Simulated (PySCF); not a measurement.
## C₆ coefficients of unlike pairs at PBE0

Calculated with PySCF 2.14 from the dipole response of each species, C₆(A,B) = (3/π) ∫ α_A(iu) α_B(iu) du, in atomic units, from isotropic polarisabilities. For ions this is the dispersion term alone; charge-induced terms of lower order in 1/R come first.

| species | configuration | basis | relativity | α (bohr³) | C₆ (like pair) |
| --- | --- | --- | --- | --- | --- |
| Cl | [Ne] 3s2 3p5 (2P) | dyall-acv3z (19s12p6d4f) | spin-free X2C | 14.70 | 93.47 |
| Ra(2+) | [Rn] (1S) | aug-cc-pVDZ-X2C (9s8p6d1f) | spin-free X2C | 12.03 | 83.70 |
| As(2+) | [Ar] 3d10 4s2 4p1 (2P) | aug-cc-pVTZ-DK (7s6p4d2f) | spin-free X2C | 10.25 | 43.91 |
| P(2+) | [Ne] 3s2 3p1 (2P) | dyall-av3z (19s12p3d2f) | spin-free X2C | 9.180 | 33.05 |

Question: Estimate C₆ for Ra(2+) with Cl.

Answer: The integral gives 87.78. The combination rule 2 C_A C_B / (C_A α_B/α_A + C_B α_A/α_B) gives 87.52 and the geometric mean 88.45.

No spin-orbit coupling is included.

The other pairs:

```tsv
pair	C₆
P(2+), Ra(2+)	51.72
As(2+), Cl	64.02
P(2+), Cl	55.45
P(2+), As(2+)	38.05
As(2+), Ra(2+)	59.99
```
